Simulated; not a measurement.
Born–Oppenheimer molecular dynamics of C2H9BS (13 atoms, charge 0, multiplicity 1). It starts at the highest image of a converged band, a first-order saddle point between two minima.

All numbers below come from an electronic-structure code, RKS B3LYP-D4/6-31G*.

```yaml
ensemble: NVE (velocity Verlet)
time_step: 0.5 fs
steps_asked: 109
starting_velocities_drawn_for: 300 K
seed: 11717
```

First frame:

```xyz
13
Properties=species:S:1:pos:R:3
B -0.033 0.269 0.058
H -0.101 -0.346 1.199
C 1.396 0.009 -0.581
H 1.479 -1.036 -0.909
H 1.544 0.639 -1.467
H 2.233 0.199 0.102
C -1.407 0.049 -0.710
H -1.515 -1.006 -0.995
H -2.295 0.318 -0.126
H -1.430 0.640 -1.633
S -0.129 2.243 0.864
H 1.185 2.377 1.149
H -0.135 0.711 1.409
```

Question: What does the run give?

Answer: All steps were run.

* steps done: 109
* time covered: 54.5 fs
* mean temperature over the second half: 575 K
* spread of the potential energy over the second half: 3.2 meV per atom
* mean potential energy of the second half above the start: -30.0 meV per atom

The conserved energy stayed within 0.11 meV per atom of its start (net change 0.05 meV per atom), so the integration is sound. The kinetic energy rose, since the run started high on the potential surface and went downhill. It ends in pieces (C2H7B + H2S), so much of that is their flight and rotation, not heat. A run of 0.054 ps of so small a system gives no equilibrium averages. The orbitals stay closed-shell, which can raise the energy where a bond breaks towards radicals; this wasn't checked here.

Question: What happens to the structure?

Answer: Between its relaxed ends the band would form B1–S11, H2–H13 and break B1–H2, S11–H13. These pairs go: B1–S11 2.13 → 2.87 Å, H2–H13 1.08 → 4.48 Å, B1–H2 1.30 → 1.20 Å, S11–H13 1.63 → 1.35 Å. In the last frame they stand as before the step (other bonds may differ from the relaxed reactants and products). Also parted: B1–H13 1.43 → 4.13 Å. It ends as C2H7B + H2S. Pairs count as bonded within 1.25 times the sum of covalent radii (0.12 Å more for H–H). Another seed would give other details.

Question: How do temperature and energy run in time?

Answer: 
```csv
time (fs),T (K),potential energy less start (eV),conserved less start (meV/atom)
0,300,0.000,0.00
2.5,211,0.128,0.09
5,141,0.227,0.08
7.5,121,0.255,0.10
10,182,0.169,0.06
12.5,220,0.114,0.05
15,199,0.144,0.09
17.5,234,0.095,0.08
20,333,-0.046,0.08
22.5,454,-0.219,0.03
25,490,-0.269,0.07
27.5,511,-0.299,0.06
30,533,-0.330,0.10
32.5,611,-0.441,0.02
35,597,-0.421,0.08
37.5,590,-0.412,0.05
40,567,-0.378,0.09
42.5,597,-0.421,0.06
45,611,-0.442,0.05
47.5,575,-0.390,0.08
50,563,-0.373,0.06
52.5,543,-0.345,0.09
```

The run took 12 min on 2 threads of AMD EPYC 7571, on a shared host, peak memory 0.2 GiB.
